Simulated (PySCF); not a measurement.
Isomers of C5H14N2Si, one GFN2-xTB conformer each. Single-point energies are computed at PBE0/pcSseg-1 (PySCF, gas phase, no added dispersion term), electronic only.

**Question.** Rank them by PBE0/pcSseg-1 energy, lowest first (kJ/mol).
A. `[CH3:1][CH2:2]/[C:3]([CH3:4])=[N:5]\[N:6]([CH3:7])[SiH3:8]` with C1–C2–C3–C4 84°, C3–N5–N6–C7 -172°
B. `[CH2:1]=[CH:2][N:3]([NH:4][CH3:5])[SiH:6]([CH3:7])[CH3:8]` with C1–C2–N3–N4 2°, C2–N3–N4–C5 78°, C2–N3–Si6–C7 -135°
C. `[CH3:1][SiH:2]([CH3:3])[NH:4][NH:5][CH:6]1[CH2:7][CH2:8]1` with C1–Si2–N4–N5 168°, Si2–N4–N5–C6 64°, N4–N5–C6–C7 154°
D. `[CH3:1][C:2]1([Si:3]([CH3:4])([NH2:5])[NH2:6])[CH2:7][CH2:8]1` with C1–C2–Si3–C4 -64°, C2–Si3–N5–H -51° and 174°, C2–Si3–N6–H 72° and -65°
E. `[CH3:1][CH2:2][C@@:3]1([CH3:4])[CH2:5][NH:6][SiH2:7][NH:8]1` with C1–C2–C3–C4 -65°, C2–C3–C5–N6 153°, C3–C5–N6–Si7 -30°, C5–N6–Si7–N8 12°, N6–Si7–N8–C3 11°
F. `[SiH3:1][NH:2][N:3]1[CH2:4][CH2:5][CH2:6][CH2:7][CH2:8]1` with Si1–N2–N3–C4 142°, N2–N3–C4–C5 -173°, N3–C4–C5–C6 -58°, C4–C5–C6–C7 56°, C5–C6–C7–C8 -56°

**Answer.** D (0.0), E (48.7), B (194.5), F (197.7), C (222.8), A (265.2).

As drawn, the lowest has a three-membered ring, an N–H bond and an Si–C bond, which the highest lacks; the highest has a C=N bond and an N–N linkage, which the lowest lacks. Neighbours about 10 kJ/mol apart or less (C=CN(NC)[SiH](C)C and [SiH3]NN1CCCCC1) can change places with a better method, another conformer or zero-point energy. GFN2-xTB itself gives, in the same order: 166.2, 0.0, 266.9, 104.6, 279.8, 157.4. GFN2-xTB puts CC[C@@]1(C)CN[SiH2]N1 lowest instead; measured from each level's own lowest isomer, the values differ by up to 166.2 kJ/mol (CC1([Si](C)(N)N)CC1: 166.2 against 0.0).

**Question.** Which frontier levels, dipoles and rotational constants go with these structures?

**Answer.** 
```csv
SMILES,"HOMO (eV, PBE0/pcSseg-1)",LUMO (eV),dipole (D),"A, B, C (MHz)"
CC1([Si](C)(N)N)CC1,-6.93,1.02,0.22,"2154, 1317, 1226"
CC[C@@]1(C)CN[SiH2]N1,-6.42,0.76,0.68,"3299, 1151, 1097"
C=CN(NC)[SiH](C)C,-5.79,1.09,0.77,"2274, 1183, 975.9"
[SiH3]NN1CCCCC1,-6.58,0.82,1.48,"3849, 939.7, 830.6"
C[SiH](C)NNC1CC1,-6.22,1.22,0.68,"3549, 821.2, 745.5"
CC/C(C)=N\N(C)[SiH3],-5.93,0.51,0.93,"2261, 1205, 851.7"
```

Timing: 6 timed runs behind this (PBE0/pcSseg-1 NMR shielding; inputs of 22 atoms) took 39 s to 2.2 min of wall time each (median 93 s), on one thread of various Arm Neoverse processors (where recorded). Some hosts were shared with other jobs, which can slow a run.
